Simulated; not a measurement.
The numbers below are computed, except where a source is named.
The berkelium ion Bk+, 96 electrons, occupied as [Rn] 5f8 7p2 (not the ground configuration). Level of theory: non-relativistic Kohn-Sham, PBE, spin-polarised, spherical densities, point nucleus; open shells are filled with parallel spins first (spin-orbit coupling, left out, can overturn this in heavy ions); relativity is left out, which matters for an element this heavy (a radial shooting solver on a logarithmic mesh with Libxc functionals).

Normalised radial functions P(r) = r R(r), r in bohr:

```
   r/bohr * 6p up, o 6p down, + 7p up (the largest magnitude, 0.876, reaches the edge; | marks zero, & curves that meet)
0.0007171                             &
 0.001159                             &
 0.001888                             &
 0.003076                             &
  0.00501                             +&
 0.008162                             +&
   0.0133                             |+ &
  0.02166                             |+  &
    0.035                             | +  &
  0.05702                             +&
   0.0929                       &   + |
   0.1513                          & +|
   0.2465                             |  +     o*
   0.4016                           &+|
   0.6542                &        +   |
    1.057                             |     +        &
    1.722                             |    +                     &
    2.806                   +         |         *o
    4.571            +                |&
    7.446                       +     &
    12.13                             &
```

6p up: eigenvalue -35.299 eV, 4 radial nodes at r = 0.0620, 0.170, 0.382, 0.849 bohr, <r> = 1.71 bohr, 90 % of the charge inside 2.46 bohr. 6p down: eigenvalue -33.307 eV, 4 radial nodes at r = 0.0620, 0.170, 0.382, 0.849 bohr, <r> = 1.75 bohr, 90 % of the charge inside 2.51 bohr. 7p up: eigenvalue -7.575 eV, 5 radial nodes at r = 0.0620, 0.170, 0.381, 0.830, 2.06 bohr, <r> = 4.54 bohr, 90 % of the charge inside 6.42 bohr.

Timing: the run behind this took 0.3 s on one thread (processor not recorded).
